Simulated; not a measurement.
Computed with an electronic-structure code on PBE0-D4/def2-TZVP structures; ΔE is electronic, products minus reactants. CBS: MP2 limit from def2 TZ/QZ plus the TZ coupled-cluster correction, frozen cores. DFT in def2-TZVPP. B3LYP here is the variant with VWN-RPA as its local correlation; programs differ in this. For As, Se outer-core shells are correlated without core-valence functions, which leaves a few kJ/mol of doubt a bond. Scalar relativity is left out up to krypton. One conformer a species, not always the lowest.

Reaction (ligand exchange at a B–C bond): `BC(C)[SeH]` + `[SiH3]C[AsH2]` → `B[AsH]C[SiH3]` + `CC[SeH]`

| level | ΔE (kJ/mol) |
| --- | --- |
| B3LYP-D4 | -23.3 |
| CCSD(T)/def2-TZVPP | -26.2 |

Task: What does CCSD(T)/CBS give? (An estimate is asked.)

Result: Computed: -26.8 kJ/mol. The listed levels differ from it by 3.5, 0.6 kJ/mol.

Largest T1 diagnostic among the species: 0.014.

In def2-TZVPP, CCSD(T) changes the Hartree–Fock value by −7.2 kJ/mol (the triples alone add −1.7 kJ/mol) and MP2 changes it by −8.1 kJ/mol.

CCSD(T)/CBS has its own doubt, a few kJ/mol and more with outer-core shells, so smaller differences from it don't rank the levels.

Wall times of runs on species here (9 to 12 atoms): PBE0-D4/def2-TZVPP single point (4 runs), 2.6 to 5.5 s each on 2 to 4 threads; PBE0-D4/def2-TZVP vibrational analysis (2 runs), 2.3 to 3.5 min each on 2 threads. They ran on Arm Neoverse V1 or Arm Neoverse V2 (where recorded). Some hosts were shared, and the program was a development build.
